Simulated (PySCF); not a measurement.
## Ra (radium, neutral) across methods

[Rn] 7p2, high-spin 3P determinant (an excited configuration). All numbers are calculated (PySCF 2.14, the spin-free X2C one-electron Hamiltonian (Gaussian nucleus), in aug-cc-pVDZ-X2C (9s8p6d1f, 70 functions)).

| method | E (hartree) | mean ε 6p α (eV) | mean ε 6p β (eV) | mean ε 7p α (eV) | Σ⟨r²⟩ (bohr²) | ⟨S²⟩ |
| --- | --- | --- | --- | --- | --- | --- |
| PBE | -24978.72 | -19.202 | -19.126 | -2.320 | 143.2 | 2.000 |
| UHF | -24971.65144 | -24.516 | -24.387 | -3.309 | 156.5 | 2.000 |
| r2SCAN | -24978.40 | -19.730 | -19.710 | -2.326 | 145.7 | 2.000 |
| LDA | -24964.08 | -19.442 | -19.366 | -2.306 | 142.9 | 2.000 |
| MN15 | -24995.18 | -21.705 | -21.589 | -2.494 | 149.1 | 2.000 |
| PBE0 | -24978.30 | -20.807 | -20.718 | -2.657 | 145.1 | 2.000 |
| r2SCAN0 | -24978.08 | -21.144 | -21.100 | -2.627 | 146.7 | 2.000 |
| PBEsol | -24971.72 | -19.256 | -19.187 | -2.297 | 142.9 | 2.000 |

Spin-orbit coupling is strong in this species (close to jj coupling), so the high-spin LS determinant is a model state, not a physical level.
